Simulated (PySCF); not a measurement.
Geometries of 3 isomers of C6H8Si, from PBE0-D3(BJ)/def2-SVP geometry optimisation, gas phase in PySCF 2.14.0. One conformer each, no zero-point energy, no frequencies.

Task: Which is lowest in electronic energy at this level?
A.
```xyz
15
angstrom
Si     2.530   -0.042    0.245
C      0.660   -0.028    0.072
C     -0.059   -1.219   -0.113
C     -1.447   -1.207   -0.242
C     -2.142   -0.001   -0.187
C     -1.445    1.193   -0.003
C     -0.058    1.177    0.125
H      3.174    0.757   -0.844
H      3.021   -1.451    0.169
H      2.951    0.552    1.551
H      0.473   -2.173   -0.157
H     -1.989   -2.146   -0.385
H     -3.231    0.010   -0.288
H     -1.986    2.141    0.040
H      0.472    2.124    0.268
```
B.
```xyz
15
angstrom
Si    -0.052   -0.005   -0.031
C     -0.019   -0.018    1.812
C     -0.027   -0.028    3.029
H     -0.033   -0.037    4.104
C      1.692   -0.008   -0.624
C      2.836   -0.008   -1.039
H      3.849   -0.009   -1.400
C     -0.895    1.557   -0.623
H     -0.866    1.611   -1.722
H     -0.391    2.447   -0.219
H     -1.947    1.575   -0.299
C     -0.913   -1.550   -0.641
H     -1.948   -1.586   -0.271
H     -0.386   -2.448   -0.289
H     -0.933   -1.569   -1.742
```
C.
```xyz
15
angstrom
C      3.236   -0.769   -0.052
C      2.093   -0.491   -0.365
Si     0.358   -0.070   -0.804
C     -0.896   -1.260   -0.021
C     -1.684   -0.349    0.884
C     -1.380    0.957    0.933
C     -0.257    1.492    0.082
H      4.248   -1.014    0.219
H      0.267    0.007   -2.292
H     -0.406   -2.073    0.542
H     -1.541   -1.750   -0.771
H     -2.495   -0.759    1.496
H     -1.937    1.638    1.585
H      0.531    1.966    0.692
H     -0.609    2.266   -0.622
```

Result: A. That is phenylsilane (`[SiH3]c1ccccc1`), 43.9 kcal/mol below the next.

| SMILES | atoms numbered as above | E (Eh) | relative (kcal/mol) | relative (kJ/mol) | dipole (D) |
| --- | --- | --- | --- | --- | --- |
| [SiH3]c1ccccc1 | [SiH3:1][c:2]1[cH:3][cH:4][cH:5][cH:6][cH:7]1 | -522.29014 | 0.0 | 0.0 | 0.93 |
| C#C[SiH]1CC=CC1 | [CH:1]#[C:2][SiH:3]1[CH2:4][CH:5]=[CH:6][CH2:7]1 | -522.22022 | 43.9 | 183.6 | 0.36 |
| C#C[Si](C)(C)C#C | – | -522.18611 | 65.3 | 273.1 | 0.45 |

Run times: 3 timed runs behind this (PBE0-D3(BJ)/def2-SVP geometry optimisation; inputs of 15 atoms) took 54 s to 2.2 min of wall time each, on one thread of AMD EPYC (where recorded). Some hosts were shared, so the times are rough.
